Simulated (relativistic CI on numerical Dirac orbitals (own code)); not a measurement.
Inner-shell lines of Ru XX

Method of calculation: Dirac-Coulomb-Breit CI, separate exchange-only KLI orbitals for each configuration, a model potential for QED, unscaled Slater integrals (own radial code, finite nucleus).

CI space (outside the closed core 1s2 2s2 3s2 3p6): 2p⁶3d⁷, 2p⁵3d⁸, 2p⁵3d⁷4s. Levels of other configurations are missing.

The table holds the strongest lines. The upper levels have an inner-shell vacancy. Auger decay, open to those above the ionisation limit, is not computed, and radiative decays to configurations outside the model are missing too. Absolute energies can be off by a few tenths of a per cent, so close lines can change order. LS names give the leading component, which can be well under half, for lower levels too. Brackets number the levels in order of energy.

```
E (eV)                Upper               Lower   A (s⁻¹)  gA (s⁻¹)
2598.2   2p⁵3d⁸ ²F°5/2 [45]   2p⁶3d⁷ ²D3/2 [18]  4.46e+13  2.68e+14
2598.7   2p⁵3d⁸ ²G°9/2 [24]    2p⁶3d⁷ ²G9/2 [6]  3.75e+13  3.75e+14
2602.9   2p⁵3d⁸ ²G°7/2 [34]    2p⁶3d⁷ ²G7/2 [9]  6.55e+13  5.24e+14
2603.9   2p⁵3d⁸ ⁴F°9/2 [23]    2p⁶3d⁷ ⁴F9/2 [1]  7.22e+13  7.22e+14
2605.1  2p⁵3d⁸ ²H°11/2 [36]  2p⁶3d⁷ ²H11/2 [10]  4.80e+13  5.75e+14
2605.3   2p⁵3d⁸ ²D°5/2 [44]   2p⁶3d⁷ ²F7/2 [17]  9.03e+13  5.42e+14
2605.4   2p⁵3d⁸ ⁴F°7/2 [26]    2p⁶3d⁷ ⁴F7/2 [2]  4.96e+13  3.97e+14
2606.0   2p⁵3d⁸ ²D°5/2 [29]    2p⁶3d⁷ ⁴F5/2 [3]  4.39e+13  2.63e+14
2606.1   2p⁵3d⁸ ²P°3/2 [48]   2p⁶3d⁷ ²D5/2 [19]  1.14e+14  4.55e+14
2606.8   2p⁵3d⁸ ⁴P°3/2 [35]    2p⁶3d⁷ ⁴P5/2 [7]  8.46e+13  3.38e+14
2607.8   2p⁵3d⁸ ²P°3/2 [42]   2p⁶3d⁷ ²D5/2 [12]  6.55e+13  2.62e+14
2607.9   2p⁵3d⁸ ²G°9/2 [24]    2p⁶3d⁷ ⁴F9/2 [1]  2.42e+13  2.42e+14
2608.9   2p⁵3d⁸ ²G°9/2 [41]  2p⁶3d⁷ ²H11/2 [10]  1.33e+14  1.33e+15
2608.9   2p⁵3d⁸ ⁴F°3/2 [31]    2p⁶3d⁷ ⁴F5/2 [3]  8.20e+13  3.28e+14
2609.1   2p⁵3d⁸ ²D°3/2 [46]   2p⁶3d⁷ ²F5/2 [15]  1.11e+14  4.42e+14
2609.4   2p⁵3d⁸ ⁴D°5/2 [30]    2p⁶3d⁷ ⁴F7/2 [2]  6.72e+13  4.03e+14
2610.3   2p⁵3d⁸ ²G°7/2 [43]   2p⁶3d⁷ ²H9/2 [13]  1.03e+14  8.22e+14
2610.9   2p⁵3d⁸ ⁴D°7/2 [28]    2p⁶3d⁷ ⁴F9/2 [1]  1.06e+14  8.45e+14
2611.1   2p⁵3d⁸ ²F°7/2 [40]    2p⁶3d⁷ ²G9/2 [6]  1.05e+14  8.37e+14
2612.2   2p⁵3d⁸ ²D°5/2 [44]   2p⁶3d⁷ ²D5/2 [12]  3.25e+13  1.95e+14
2615.7   2p⁵3d⁸ ²F°5/2 [45]    2p⁶3d⁷ ²G7/2 [9]  4.53e+13  2.72e+14
2617.2   2p⁵3d⁸ ²G°7/2 [43]    2p⁶3d⁷ ²G9/2 [6]  5.63e+13  4.50e+14
2722.3   2p⁵3d⁸ ²F°7/2 [62]   2p⁶3d⁷ ²D5/2 [19]  4.73e+13  3.78e+14
2723.3   2p⁵3d⁸ ²P°3/2 [63]   2p⁶3d⁷ ²D5/2 [19]  5.03e+13  2.01e+14
2727.1   2p⁵3d⁸ ²G°9/2 [52]  2p⁶3d⁷ ²H11/2 [10]  7.76e+13  7.76e+14
2727.9   2p⁵3d⁸ ⁴F°7/2 [49]    2p⁶3d⁷ ⁴P5/2 [7]  2.59e+13  2.07e+14
2729.1   2p⁵3d⁸ ²D°5/2 [60]   2p⁶3d⁷ ²F7/2 [17]  6.56e+13  3.94e+14
2730.1   2p⁵3d⁸ ²G°9/2 [52]    2p⁶3d⁷ ²G9/2 [6]  3.23e+13  3.23e+14
2731.1   2p⁵3d⁸ ²H°9/2 [58]   2p⁶3d⁷ ²H9/2 [13]  5.11e+13  5.11e+14
2732.3   2p⁵3d⁸ ²D°3/2 [61]   2p⁶3d⁷ ²D3/2 [16]  5.22e+13  2.09e+14
2733.1   2p⁵3d⁸ ²F°5/2 [57]    2p⁶3d⁷ ²G7/2 [9]  6.94e+13  4.17e+14
2733.6   2p⁵3d⁸ ⁴F°7/2 [49]    2p⁶3d⁷ ⁴F7/2 [2]  3.72e+13  2.98e+14
2734.9   2p⁵3d⁸ ²H°9/2 [58]  2p⁶3d⁷ ²H11/2 [10]  2.66e+13  2.66e+14
2735.0   2p⁵3d⁸ ²P°3/2 [63]   2p⁶3d⁷ ²D3/2 [16]  5.05e+13  2.02e+14
2737.7   2p⁵3d⁸ ²F°7/2 [62]   2p⁶3d⁷ ²H9/2 [13]  7.95e+13  6.36e+14
```

Timing: the calculation behind this took 0.51 s of wall time on one thread (processor not recorded).
